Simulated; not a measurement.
`[SiH3]O[SiH2][SiH3]` + `[SH][GeH3]` → `[SiH3][S][GeH3]` + `O[SiH2][SiH3]` at 400 K and 1 bar (ligand exchange at the Si–O bond).

Calculated with an electronic-structure code (gas phase, PBE0-D4/def2-TZVP geometries, no zero-point term in ΔE). CCSD(T)/CBS adds triple-zeta CCSD(T) − MP2 to the extrapolated MP2 energy (def2 sets, frozen cores). For Ge outer-core shells are correlated without core-valence functions, which leaves a few kJ/mol of doubt a bond. Scalar relativity is left out up to krypton. Each species was taken in one conformer, which may not be the lowest.

| species | CCSD(T)/CBS energy (Eh) | H − E (kJ/mol) | S (J/(mol·K)) |
| --- | --- | --- | --- |
| `[SiH3]O[SiH2][SiH3]` | -947.28799 | 227.3 | 436.0 |
| `[SH][GeH3]` | -2476.30083 | 106.6 | 308.1 |
| `[SiH3][S][GeH3]` | -2766.60510 | 163.4 | 384.4 |
| `O[SiH2][SiH3]` | -656.96789 | 175.4 | 352.4 |

H − E and S are ideal-gas, rigid-rotor, harmonic terms from PBE0-D4/def2-TZVP, for one conformer and one mirror image of each species. 1 Eh = 2625.50 kJ/mol, R = 8.31446 J/(mol·K).

Question: By hand: ΔE, ΔH, ΔS and ΔG.

Answer: ΔE = (-2766.60510) + (-656.96789) − (-947.28799) − (-2476.30083) = 0.01583 Eh = 41.6 kJ/mol. Δ(H − E) = 163.4 + 175.4 − 227.3 − 106.6 = 4.9, so ΔH = 46.5 kJ/mol. ΔS = 384.4 + 352.4 − 436.0 − 308.1 = -7.3 J/(mol·K). ΔG = 46.5 − 400 × (-7.3)/1000 = 49.4 kJ/mol.

Question: By hand: the equilibrium constant, and the temperature at which ΔG would vanish if ΔH and ΔS stayed fixed.

Answer: log₁₀ K = −ΔG/(RT ln 10) = -6.5. ΔH and −TΔS have one sign here, so there is no such temperature.

The number of gas molecules stays the same, so ΔS is small and ΔH decides. A doubt of 5 kJ/mol in ΔE shifts log₁₀ K by 0.7 here. Other conformers and mirror images would add mixing entropy, several J/(mol·K) or more a flexible species. Modes under 60 cm⁻¹, often nearly free rotors, make the harmonic entropy too high. These are equilibria of isolated gas molecules and say nothing of rates. Largest T1 diagnostic: 0.012 (customary marks: 0.02 for closed shells, 0.045 for open ones).

ΔS is within the doubt of such terms, so its sign, and with it that verdict, could turn.

Wall times of runs on species here (6 to 12 atoms): PBE0-D4/def2-TZVP relaxation (4 runs), 8.5 s to 3.1 min each; PBE0-D4/def2-TZVP vibrational analysis (4 runs), 33 s to 2.3 min each. They ran on 2 to 4 threads of AMD EPYC 7R13 (where recorded). Some hosts were shared with other jobs. The program was a development build.
